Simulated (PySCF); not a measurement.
PBE against B3LYP for molecules with a metal or metalloid centre: HOMO–LUMO gap of the Kohn–Sham levels.

Values in eV, from PySCF. Where two bases are given, the first is that of PBE. B3LYP is a level with its own limits.

| system | basis | PBE | B3LYP | PBE − B3LYP |
|---|---|---|---|---|
| Ge(OH)(SeH)3 singlet | def2-TZVP | 3.31 | 4.76 | -1.45 |
| B(Me)2(OH)(py) singlet | def2-SVP | 2.81 | 4.65 | -1.85 |
| Si(H)(OH) singlet | def2-TZVP | 2.62 | 4.21 | -1.59 |
| Al(All)(Cl)2 singlet | def2-TZVP | 4.20 | 5.66 | -1.46 |
| Ga(OEt)(NH2)2 singlet | def2-TZVP | 4.59 | 6.28 | -1.70 |
| In(Vi)2(OEt) singlet | def2-SVP | 3.38 | 5.08 | -1.71 |
| Sn(F)(Br)(Vi)2 singlet | def2-TZVP | 4.58 | 6.24 | -1.66 |
| Sn(H)2(F)(Et) singlet | def2-TZVP | 5.60 | 7.18 | -1.58 |
| Si(H)(Me)(Et)(NMe2) singlet | def2-SVP | 5.56 | 7.22 | -1.66 |
| In(Cl)(Me)(Vi) singlet | def2-TZVP | 3.98 | 5.51 | -1.53 |
| F[SiH](F)C[CH2][Ge]([Cl])([Cl])[Cl] singlet | def2-TZVP | 4.93 | 6.65 | -1.71 |
| Al(Cl)2(SiMe3) singlet | def2-TZVP | 4.19 | 5.68 | -1.50 |
| [CH3][Ge]([CH3])([CH3])[SiH2][SiH](Cl)Cl singlet | def2-SVP | 5.43 | 7.01 | -1.58 |
| Si(H)2(OMe)(SH) singlet | def2-TZVP | 5.66 | 7.26 | -1.60 |
| N[SiH2]N[Si](Cl)(Cl)Cl singlet | def2-TZVP | 5.25 | 7.17 | -1.92 |
| Ga(OH)3(MeCN) singlet | def2-TZVP | 4.35 | 6.60 | -2.25 |
| Cu(Cp)(CO) singlet | def2-TZVP | 3.17 | 4.46 | -1.29 |
| Cd(SH)(GeH3) singlet | def2-TZVP | 3.96 | 5.34 | -1.38 |
| Ge(F)2(Cl)2 singlet | def2-TZVP | 5.36 | 7.24 | -1.88 |
| Pb(OH)2 singlet | def2-TZVP | 3.56 | 5.06 | -1.50 |
| Si(F)2(Et)2 singlet | def2-SVP | 7.32 | 9.04 | -1.72 |
| B(Me)(OH)(SiH3) singlet | def2-TZVP | 4.90 | 6.72 | -1.82 |
| Sn(Br)(I) singlet | def2-TZVP | 2.45 | 3.65 | -1.20 |
| Ga(F)2(OH)(NH3) singlet | def2-TZVP | 5.31 | 7.31 | -2.01 |

The mean difference from B3LYP is -1.65 eV (median -1.63) and the mean absolute one 1.65 eV (median 1.63); PBE lies above in 0 and below in 24 of 24 cases. It is closest for Sn(Br)(I) singlet (-1.20), Cu(Cp)(CO) singlet (-1.29), Cd(SH)(GeH3) singlet (-1.38) and furthest off for Ga(OH)3(MeCN) singlet (-2.25), Ga(F)2(OH)(NH3) singlet (-2.01), N[SiH2]N[Si](Cl)(Cl)Cl singlet (-1.92).
